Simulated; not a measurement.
Consider the cleavage of the Al–B bond: `C[BH][AlH][SiH2]C` + H–F → `C[SiH2][AlH][F]` + `BC`.

Program: an electronic-structure code. Geometries: PBE0-D4/def2-TZVP. ΔE: electronic, gas phase. CBS: MP2 limit from def2 TZ/QZ plus the TZ coupled-cluster correction, frozen cores. This one scheme is used for every species. Functionals use def2-TZVPP. One conformer a species, not always the lowest.

```csv
level,ΔE (kJ/mol)
ωB97X-V,-222.5
PBE0,-208.6
HF/def2-TZVPP,-244.4
MP2/def2-QZVPP,-227.9
```

What does CCSD(T)/CBS give? (Best estimate.)

The program gave: -218.3 kJ/mol. The listed levels differ from it by -4.2, 9.7, -26.1, -9.6 kJ/mol.

Largest T1 diagnostic among the species: 0.012.

The D4 term adds +7.1 kJ/mol with B3LYP and +4.4 kJ/mol with PBE0; it sums over pairs of atoms, weighted by their polarisabilities, and B3LYP, whose exchange is more repulsive, gets the larger term. In def2-TZVPP, CCSD(T) changes the Hartree–Fock value by +27.2 kJ/mol (the triples alone add +3.6 kJ/mol) and MP2 changes it by +18.1 kJ/mol. From PBE to PBE0 (25 % exact exchange), in def2-TZVPP and without D4, ΔE moves by −3.7 kJ/mol.

B3LYP here is the variant with VWN-RPA as its local correlation; programs differ in this.

CCSD(T)/CBS has its own doubt, a few kJ/mol and more with outer-core shells, so smaller differences from it don't rank the levels.

Wall-clock times of runs on species here (2 to 15 atoms): PBE0-D4/def2-TZVPP single point (4 runs), 0.15 to 5.5 s each; wB97X-V/def2-TZVPP single point (4 runs), 0.4 to 13 s each; MP2/def2-QZVPP single point (2 runs), 27 to 45 s each; CCSD(T)/def2-TZVPP single point (4 runs), 0.25 s to 22 min each. They ran on 2 to 4 threads of Arm Neoverse V1 (where recorded). Some hosts were shared, and the program was a development build.
